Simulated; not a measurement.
Hs8+, configuration [Rn] 5f14.

All-electron calculation, Dirac Kohn-Sham, exchange-only PBE, spin-unpolarised, spherical densities, finite nucleus; Fermi nuclear charge, rms radius 5.97 fm (estimated from 0.836 A^(1/3) + 0.57 fm). Program: a radial shooting solver on a logarithmic mesh with Libxc functionals.

Energy parts (hartree):
| part | energy |
|---|---|
| total | -42840.7493 |
| kinetic | 58830.6184 |
| electron-nucleus | -116111.0903 |
| Hartree | 15082.1804 |
| exchange | -642.4577 |

Orbitals (lengths in bohr, moments of r in powers of bohr; <r^-3> diverges for s and p1/2):
| orbital | occ. | eigenvalue (hartree) | <r^-3> | <1/r> | small-component weight |
|---|---|---|---|---|---|
| 1s1/2 | 2 | -6378.951 | - | 169.8 | 1.88e-01 |
| 2s1/2 | 2 | -1276.240 | - | 44.91 | 4.59e-02 |
| 2p1/2 | 2 | -1241.382 | - | 45.29 | 4.64e-02 |
| 2p3/2 | 4 | -916.8039 | 64350 | 27.52 | 3.60e-02 |
| 3s1/2 | 2 | -340.9538 | - | 15.89 | 1.61e-02 |
| 3p1/2 | 2 | -324.1017 | - | 15.89 | 1.61e-02 |
| 3p3/2 | 4 | -246.2906 | 17180 | 11.16 | 1.30e-02 |
| 3d3/2 | 4 | -219.8440 | 3105 | 11.06 | 1.29e-02 |
| 3d5/2 | 6 | -205.9398 | 2133 | 10.30 | 1.22e-02 |
| 4s1/2 | 2 | -97.85239 | - | 6.784 | 6.19e-03 |
| 4p1/2 | 2 | -89.71744 | - | 6.699 | 6.11e-03 |
| 4p3/2 | 4 | -67.88262 | 4945 | 5.086 | 4.91e-03 |
| 4d3/2 | 4 | -55.16795 | 867.9 | 4.918 | 4.69e-03 |
| 4d5/2 | 6 | -51.50634 | 575.8 | 4.648 | 4.43e-03 |
| 4f5/2 | 6 | -34.77834 | 154.6 | 4.428 | 4.08e-03 |
| 4f7/2 | 8 | -33.71813 | 141.0 | 4.327 | 3.98e-03 |
| 5s1/2 | 2 | -27.08941 | - | 3.120 | 2.28e-03 |
| 5p1/2 | 2 | -23.53855 | - | 3.015 | 2.18e-03 |
| 5p3/2 | 4 | -17.48108 | 1363 | 2.389 | 1.70e-03 |
| 5d3/2 | 4 | -12.29877 | 212.6 | 2.180 | 1.46e-03 |
| 5d5/2 | 6 | -11.42350 | 137.9 | 2.068 | 1.36e-03 |
| 5f5/2 | 6 | -5.43159 | 25.57 | 1.666 | 9.29e-04 |
| 5f7/2 | 8 | -5.26281 | 22.85 | 1.624 | 8.92e-04 |
| 6s1/2 | 2 | -7.56175 | - | 1.367 | 6.44e-04 |
| 6p1/2 | 2 | -6.33830 | - | 1.262 | 5.61e-04 |
| 6p3/2 | 4 | -5.11133 | 268.3 | 1.018 | 4.08e-04 |

The highest occupied level is 6p3/2 at -139.09 eV. The electron density at the nucleus is 2.46e+07 e/bohr^3. Summed over all electrons, <r^2> = 32.69 bohr^2, which gives a Langevin (diamagnetic) susceptibility term of -25.9 x 10^-6 cm^3/mol.

The calculation behind this needed 0.17 s (wall time) on one thread (processor not recorded).
